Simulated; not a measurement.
Bh3+, 104 electrons, occupied as [Hg] 5f14 6p5.75 6d4 7d0.25 (fractional occupations, a model configuration).

All-electron calculation, scalar-relativistic Kohn-Sham, r2SCAN, spin-polarised, spherical densities, finite nucleus; open shells are filled with parallel spins first (spin-orbit coupling, left out, can overturn this in heavy ions); meta-GGA in the generalised Kohn-Sham scheme; Fermi nuclear charge, rms radius 5.97 fm (estimated from 0.836 A^(1/3) + 0.57 fm). Program: a radial shooting solver on a logarithmic mesh with Libxc functionals.

Energy parts (eV):
total: -1128799.17
kinetic: 1439823.24
electron-nucleus: -2956687.36
Hartree: 405048.90
exchange-correlation: -16983.94

Orbitals (lengths in bohr, moments of r in powers of bohr; <r^-3> diverges for s and p1/2):
orbital  occ.  eigenvalue (eV)  <r^-3>
1s up       1        -170068.4       -
1s down     1        -170068.4       -
2s up       1        -33925.31       -
2s down     1        -33925.13       -
2p up       3        -26296.39   93310
2p down     3        -26296.22   93310
3s up       1        -9010.200       -
3s down     1        -9010.181       -
3p up       3        -6954.652   24110
3p down     3        -6954.628   24110
3d up       5        -5577.951    2256
3d down     5        -5577.847    2256
4s up       1        -2532.165       -
4s down     1        -2532.043       -
4p up       3        -1864.165    6860
4p down     3        -1864.080    6859
4d up       5        -1337.178   601.7
4d down     5        -1337.058   601.7
4f up       7        -829.9585   140.3
4f down     7        -829.8326   140.3
5s up       1        -645.4119       -
5s down     1        -645.0065       -
5p up       3        -428.0818    1854
5p down     3        -427.7741    1852
5d up       5        -240.5583   141.4
5d down     5        -240.3102   141.3
6s up       1        -130.6114       -
6s down     1        -129.1965       -
6p up       3         -76.5857   320.5
6p down  2.75         -73.5455   338.5
5f up       7         -68.0929   21.53
5f down     7         -67.4153   21.83
6d up       4         -33.8888   14.46
7s up       0         -33.0796       -
6d down     0         -29.4740   15.09
7s down     0         -28.7621       -
7p up       0         -21.5298   52.84
7d up    0.25         -12.7704   2.277
6f up       0         -11.0000  0.4247

The highest occupied level is 7d up at -12.770 eV. The configuration is held as typed, so some empty levels lie below it. The electron density at the nucleus is 2.566e+07 e/bohr^3 (large components only). Summed over all electrons, <r^2> = 57.13 bohr^2, which gives a Langevin (diamagnetic) susceptibility term of -45.3 x 10^-6 cm^3/mol. Spin moment in Bohr magnetons: 4.5.

Run time: the run behind this took 0.44 s on one thread (processor not recorded).
